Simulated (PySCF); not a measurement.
Computed magnetic data of one metal complex (SC-NEVPT2 in the d shell, PySCF, with spin-orbit coupling):

```json
{"T / K": "2", "χT / cm³ K mol⁻¹": "0.732", "μeff / μB": "2.42"}
{"T / K": "5", "χT / cm³ K mol⁻¹": "1.676", "μeff / μB": "3.66"}
{"T / K": "10", "χT / cm³ K mol⁻¹": "2.383", "μeff / μB": "4.37"}
{"T / K": "20", "χT / cm³ K mol⁻¹": "2.752", "μeff / μB": "4.69"}
{"T / K": "30", "χT / cm³ K mol⁻¹": "2.849", "μeff / μB": "4.77"}
{"T / K": "50", "χT / cm³ K mol⁻¹": "2.907", "μeff / μB": "4.82"}
{"T / K": "75", "χT / cm³ K mol⁻¹": "2.929", "μeff / μB": "4.84"}
{"T / K": "100", "χT / cm³ K mol⁻¹": "2.938", "μeff / μB": "4.85"}
{"T / K": "150", "χT / cm³ K mol⁻¹": "2.946", "μeff / μB": "4.85"}
{"T / K": "200", "χT / cm³ K mol⁻¹": "2.951", "μeff / μB": "4.86"}
{"T / K": "250", "χT / cm³ K mol⁻¹": "2.955", "μeff / μB": "4.86"}
{"T / K": "300", "χT / cm³ K mol⁻¹": "2.959", "μeff / μB": "4.86"}
```

Powder magnetisation at 2 K: 0.33 μB at 0.5 T, 0.64 μB at 1 T, 1.22 μB at 2 T, 1.70 μB at 3 T, 2.37 μB at 5 T, 2.78 μB at 7 T.

Which of these complexes, all computed at model or optimised geometries, gave the data?
A. [Mn(CN)5]2- (d4, trigonal bipyramidal)
B. [Fe(H2O)5]2+ (d6, trigonal bipyramidal)
C. [MnF4]- (d4, tetrahedral)
D. [Mn(H2O)6]3+ (d4, octahedral)

D. [Mn(H2O)6]3+ (d4, octahedral) has NEVPT2: 2S+1 = 5, 4.86 μB at 300 K, 4.37 μB at 10 K, 2.78 μB at 7 T. The others: [MnF4]- (d4, tetrahedral) has NEVPT2: 2S+1 = 5, 4.54 μB at 300 K, 3.08 μB at 10 K, 1.45 μB at 7 T; [Fe(H2O)5]2+ (d6, trigonal bipyramidal) has NEVPT2: 2S+1 = 5, 5.14 μB at 300 K, 4.93 μB at 10 K, 3.39 μB at 7 T; [Mn(CN)5]2- (d4, trigonal bipyramidal) has NEVPT2: 2S+1 = 5, 4.89 μB at 300 K, 4.83 μB at 10 K, 3.64 μB at 7 T.

The d shell alone is too small an active space for [Mn(CN)5]2- (an active orbital has only 0.68 squared overlap with the free ion's shell): its levels, fitted parameters, g values and moments show what this model gives and aren't sound predictions.

On [Mn(H2O)6]3+: The ground state is orbitally degenerate in this regular structure, which would distort (Jahn–Teller), so its moment is that of the undistorted model.

Cost: 4 timed runs behind this (inputs of 5 to 19 atoms) needed 7.8 to 25 s of wall time each, on one thread of Arm Neoverse V1 or Arm Neoverse V2. The hosts were shared with other jobs, which can slow a run.
